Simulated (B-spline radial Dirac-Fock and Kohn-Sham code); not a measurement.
# Core and valence levels of Rn⁵⁵⁺

System: Rn⁵⁵⁺, 1s2 2s2 2p6 3s2 3p6 3d10 4s2 4p1; nuclear rms radius 5.6915 fm (A = 222).

These are calculated numbers from an atomic code on a B-spline grid; the model is Dirac-Fock (average of configuration) total-energy differences with a finite nucleus, the Breit interaction including its frequency dependence, and self-energy and vacuum-polarisation corrections. Correlation energy is missing from these numbers. Energies are counted from the vacuum level.

All terms are in eV, carry their sign (relaxation lowers the binding energy) and add up to the binding energy; ⟨r⟩ is the mean radius of the orbital in the initial state.

```tsv
subshell	−ε (Koopmans)	relaxation	Breit	QED	binding energy	⟨r⟩ (bohr)
K (1s)	102256.8	-57.78	-379.86	-201.90	101617.3	0.015
L1 (2s)	21318.5	-21.39	-46.59	-32.17	21218.4	0.062
L2 (2p1/2)	20609.6	-26.09	-76.23	-1.61	20505.7	0.051
L3 (2p3/2)	17843.4	-21.82	-43.19	-3.93	17774.5	0.060
M1 (3s)	7496.3	-3.86	-10.25	-7.87	7474.4	0.159
M2 (3p1/2)	7182.6	-4.69	-16.62	-0.65	7160.6	0.150
M3 (3p3/2)	6522.1	-3.69	-9.17	-1.11	6508.2	0.166
M4 (3d3/2)	6039.3	-5.26	-7.89	0.52	6026.7	0.143
M5 (3d5/2)	5900.5	-4.79	-5.46	0.17	5890.4	0.148
N1 (4s)	3639.0	-0.38	-3.51	-2.65	3632.4	0.317
N2,3 (4p)	3367.7	-0.36	-3.84	-0.33	3363.2	0.334
```

For the deepest level, K (1s), the Breit terms make up -0.374 % of the binding energy, QED -0.199 % and orbital relaxation -0.057 %.

Going to the tabulated ground configuration of the next ion removes an electron from N2,3 (4p), computed at 3363.2 eV. NIST lists 3510 ± 5 eV as the ionisation energy of this species (theoretical), +146.84 eV from the computed value. Where a p, d or f shell is open in either ion the computed value averages over both j values and all terms, while the table refers to the lowest levels; that difference holds spin-orbit splitting (largest in heavy or highly charged ions), term energies where several electrons share open shells, and correlation, and it can reach 10 % or more.
